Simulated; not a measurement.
Program: an electronic-structure code.

Input file:

```yaml
crystal:
  periodic: [false, false, false]
  atoms:
    - { symbol: Al, position_ang: [-1.154921, 0.864712, 0.017977] }
    - { symbol: O, position_ang: [0.518834, 0.11865, -0.593057] }
    - { symbol: C, position_ang: [0.64002, -1.018727, -1.460442] }
    - { symbol: H, position_ang: [-2.244068, -0.114594, -0.632321] }
    - { symbol: H, position_ang: [-1.147342, 2.448534, -0.224973] }
    - { symbol: H, position_ang: [0.511983, 0.135042, 1.862365] }
    - { symbol: O, position_ang: [-0.759384, 0.487495, 1.77548] }
    - { symbol: H, position_ang: [1.137002, 0.011552, 0.243828] }
    - { symbol: F, position_ang: [1.524184, -0.117663, 1.615691] }
    - { symbol: H, position_ang: [-0.253199, -1.065166, -2.110793] }
    - { symbol: H, position_ang: [0.7029, -1.955435, -0.869751] }
    - { symbol: H, position_ang: [1.547236, -0.915704, -2.088366] }
    - { symbol: H, position_ang: [-1.023244, 1.121305, 2.464361] }
basis:
  gaussian: { orbitals: def2-SVP }
hamiltonian:
  xc: pbe
neb:
  order_check: false
  images: 7
  f_tol: 0.05
  max_iterations: 8
  spring: 0.1
  final_atoms:
    - { symbol: Al, position_ang: [-1.21336982, 0.72664231, 0.08931819] }
    - { symbol: O, position_ang: [0.50620746, 0.08135643, -0.53405607] }
    - { symbol: C, position_ang: [0.65721614, -0.92308343, -1.54646757] }
    - { symbol: H, position_ang: [-2.20648338, -0.47601907, -0.27843656] }
    - { symbol: H, position_ang: [-1.42851074, 2.23060341, -0.42068674] }
    - { symbol: H, position_ang: [0.51751249, 0.13653335, 1.93853573] }
    - { symbol: O, position_ang: [-0.67669277, 0.70690534, 1.84320758] }
    - { symbol: H, position_ang: [1.07570886, -0.1412528, 0.31405215] }
    - { symbol: F, position_ang: [1.44422694, -0.33192292, 1.68771943] }
    - { symbol: H, position_ang: [0.12128311, -0.5889141, -2.45507127] }
    - { symbol: H, position_ang: [0.23748535, -1.89769254, -1.21958052] }
    - { symbol: H, position_ang: [1.73143442, -1.04031572, -1.79053546] }
    - { symbol: H, position_ang: [-0.76601705, 1.51716072, 2.3720001] }
  initial_path: idpp
  optimiser: cg
```

Launched with:

```bash
$ dft run input.yaml --threads 2 --pin off --max-ram 3072MiB --backend cpu --events-out ev --progress --plain --runs-dir out
```

Question: What does the program answer?

Answer: The input was rejected before any iteration.

```
Error: YAML parse error: error: line 42 column 14: unknown variant `cg`, expected one of quadratic_models, fire, lbfgs
  --> <input>:42:14
   |
40 |     - { symbol: H, position_ang: [-0.76601705, 1.51716072, 2.3720001] }
41 |   initial_path: idpp
42 |   optimiser: cg
   |              ^ unknown variant `cg`, expected one of quadratic_models, fire, lbfgs
```

Time and hardware: the PBE/def2-SVP path search behind this (13 atoms in its input) lasted 0.02 s of wall time on 2 threads of AMD EPYC 9R45 (Zen 5). The host was shared with other jobs. The program was a development build.
